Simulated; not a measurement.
An input meant for ZnCCl4O3⁴⁻ (charge -4, singlet).

```yaml
crystal:
  periodic: [false, false, false]
  atoms:
    - {symbol: Zn, position_ang: [0.662642, 0.623563, 0.001279]}
    - {symbol: Cl, position_ang: [-4.586928, -4.744609, 15.465013]}
    - {symbol: Cl, position_ang: [-4.819861, -4.299745, -15.510423]}
    - {symbol: O, position_ang: [2.180130, 1.467523, 1.011079]}
    - {symbol: C, position_ang: [2.379614, 2.307591, 0.014001]}
    - {symbol: O, position_ang: [3.267671, 3.180723, 0.021232]}
    - {symbol: O, position_ang: [1.542054, 2.133147, -0.989955]}
    - {symbol: Cl, position_ang: [-1.524770, 0.894536, 0.769167]}
    - {symbol: Cl, position_ang: [0.899438, -1.562729, -0.781393]}
basis:
  gaussian: {orbitals: aug-cc-pVDZ, final_grid: {core_spheres: 1, valence_spheres: 1, degree: 5}}
total_charge: -4
hamiltonian: {xc: {name: PBE}}
scf: {lower_state_search: off}
```

```sh
$ dft run in.yaml --threads 4 --pin off --events-out ev --progress --plain --max-ram 4787MiB
```

Shortened log:

```
Functional definition: PBE
2628 factors; their error is unknown
mean field evaluation 1: about -103381.3626 eV, gradient 7.1e2 eV
mean field evaluation 2: about -93982.4730 eV, gradient 2.5e3 eV
mean field evaluation 4: about -101635.3834 eV, gradient 1.2e3 eV
mean field evaluation 8: about -104967.8161 eV, gradient 3.3e2 eV
mean field evaluation 16: about -105662.3354 eV, gradient 9.2e-1 eV
mean field evaluation 32: about -105640.3987 eV, gradient 5.8e-2 eV
mean field -105640.39872237 eV, -3882.2130474130 hartree, gradient 7.4e-6 eV, S^2 0.000000; 0 other end points of the search recorded, 0 dependent functions left out
reference -105640.39878755 eV, -3882.2130498083 hartree; 66, 66 occupied and 193, 193 virtual orbitals, 2628 factors
Total energy: -105640.39878755 eV, -3882.2130498083 hartree
Checks for a lower state left out: stability, starts, cluster_reference, orbital_swaps, neighbouring_geometries, increment
```

Question: What is wrong with this run?

Answer: The integration grid is far too coarse. The run converged. The result belongs to that input, not to the species as meant. The geometry of the charge -4 singlet is only loosely relaxed.

Run time: the calculation behind this (9 atoms in its input) took 17 s of wall time on 4 threads of Intel Xeon at 2.5 GHz. The host was shared, so the time is rough. The program was a development build.
